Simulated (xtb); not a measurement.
Someone meant to run xtb with GFN2-xTB on C6H6, charge +1, doublet, at a GFN2-xTB geometry (a state made from the parent by changing its charge; the spin is typed, not shown lowest), atoms displaced at random by about 0.06 Å a coordinate.

Here is a job for xtb.
```
$ xtb mol.xyz --gfn 2 --chrg 1 --uhf 1 --ohess --iterations 3 --json

# file mol.xyz
12

C     -0.77145985     1.12991223    -0.00689752
C     -1.38989754    -0.12454579    -0.06766910
C     -0.60099315    -1.28995905    -0.03142941
C      0.67654517    -1.28858554    -0.02795423
C      1.38277610     0.18371818     0.09389221
C      0.68390261     1.24958690     0.06888825
H     -1.33433405     2.00970523     0.22572840
H     -2.37968607    -0.20103913    -0.25391111
H     -1.01943423    -2.18733817     0.03357221
H      1.43561291    -1.98824495    -0.26936142
H      2.46158341     0.14083917     0.27725676
H      1.05285510     2.30656796     0.06917103
```

The log (banner, timings and long lists left out):

```
          :  Broyden damping             0.4000000          :
          :  net charge                          1          :
          :  unpaired electrons                  1          :
          ...................................................

 iter      E             dE          RMSdq      gap      omega  full diag
   1    -15.6522262 -0.156522E+02  0.624E+00    3.84       0.0  T
   2    -15.6501446  0.208159E-02  0.320E+00    3.69       1.0  T
   3    -15.5880023  0.621423E-01  0.294E+00    3.71       1.0  T

   *** convergence criteria cannot be satisfied within 3 iterations ***

         #    Occupation            Energy/Eh            Energy/eV
      -------------------------------------------------------------
         1        2.0000           -0.8829878             -24.0273
       ...           ...                  ...                  ...
         9        2.0000           -0.7160408             -19.4845
        10        2.0000           -0.7030447             -19.1308
        11        2.0000           -0.6812266             -18.5371
        12        2.0000           -0.6653007             -18.1038
        13        2.0000           -0.6478444             -17.6287
        14        2.0000           -0.6278917             -17.0858
ERROR STOP

Error termination. Backtrace:
        15        1.0000           -0.6040248             -16.4364 (HOMO)
        16                         -0.4676777             -12.7262 (LUMO)
        17                         -0.4373285             -11.9003
        18                         -0.3323170              -9.0428
        19                         -0.2522344              -6.8636
        20                         -0.0951211              -2.5884
       ...                                ...                  ...
        30                          0.6372697              17.3410
      -------------------------------------------------------------
                  HL-Gap            0.1363471 Eh            3.7102 eV
             Fermi-level           -0.5759047 Eh          -15.6712 eV

########################################################################
[ERROR] Program stopped due to fatal error
-3- Single point calculation terminated
-2- xtb_calculator_singlepoint: Electronic structure method terminated
-1- scf: Self consistent charge iterator did not converge
########################################################################

abnormal termination of xtb
```

**Question.** Why isn't this the intended calculation, and what should change?

**Answer.** --iterations 3 is too few SCF cycles. The run doesn't converge: `-1- scf: Self consistent charge iterator did not converge`. Mend: leave the default.
```diff
-$ xtb mol.xyz --gfn 2 --chrg 1 --uhf 1 --ohess --iterations 3 --json
+$ xtb mol.xyz --gfn 2 --chrg 1 --uhf 1 --ohess --json
```
The mended run converges, and its geometry optimisation ends at -15.36430 Eh. That structure has one imaginary frequency (109i cm⁻¹), so it is a saddle point, not a minimum.
